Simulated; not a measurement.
**Abstraction of Br: SiH2(SiH3)Br + CHBrCl → SiH3(SiH2) + CHBr2Cl**

Species: SiH2(SiH3)Br, singlet; CHBrCl `Cl[CH]Br`, doublet; SiH3(SiH2), doublet; CHBr2Cl (chlorodibromomethane) `ClC(Br)Br`, singlet. A radical takes Br: the energy is the difference in strength between the Si–Br bond broken and the C–Br bond made.

Shapes, held fixed at every level: PBE0-D4/def2-TZVP. Programs: an electronic-structure code. The zero-point and thermal change to 298 K, harmonic and unscaled (PBE0-D4/def2-TZVP), is +0.5 kJ/mol.

(1) Estimate ΔH(298 K) of this reaction.

## Answers

(1) The highest level, CCSD(T)/def2-TZVPP, gives ΔH(298 K) = +121.7 kJ/mol; the levels span +111.0 to +160.2. The column of differences is taken from that level and isn't an error. No measured value is set beside it here. Open shells run unrestricted unless RO is named. Relativity is left out for Br unless named. Correlated rows may include outer-core shells of Br, which these sets cover unevenly. Core time is wall time times threads, on shared x86 and Arm servers, and rough.

| level | kind | ΔH(298 K) (kJ/mol) | less CCSD(T)/def2-TZVPP | core time (sum over the molecules) |
| --- | --- | --- | --- | --- |
| HF/def2-SVP | Hartree–Fock | +160.2 | +38.5 | – |
| SPW92/def2-TZVPP | LDA | +113.0 | -8.7 | 13 s |
| wB97X-V/def2-TZVPP | range-separated hybrid | +135.3 | +13.6 | 93 s |
| B2PLYP/def2-TZVPP | double hybrid | +129.8 | +8.1 | 56 s |
| MP2/def2-TZVPP | perturbation theory | +111.0 | -10.7 | – |
| CCSD(T)/def2-SVP | coupled cluster or CI | +120.3 | -1.4 | 34 s |
| CCSD(T)/def2-TZVPP | coupled cluster or CI | +121.7 | 0.0 | 9.3 min |

Time and hardware: 24 timed runs behind this (inputs of 4 to 8 atoms) needed 0.95 s to 2.9 min of wall time each (median 7 s), on 2 to 4 threads of Arm Neoverse V1 (where recorded). Among them: CCSD(T)/def2-SVP single point (4 runs), 1.9 to 5 s each; PBE0-D4/def2-TZVP vibrational analysis (4 runs), 47 s to 2.9 min each. Each time covers all that its run computed. Some hosts were shared with other jobs. The program was a development build.
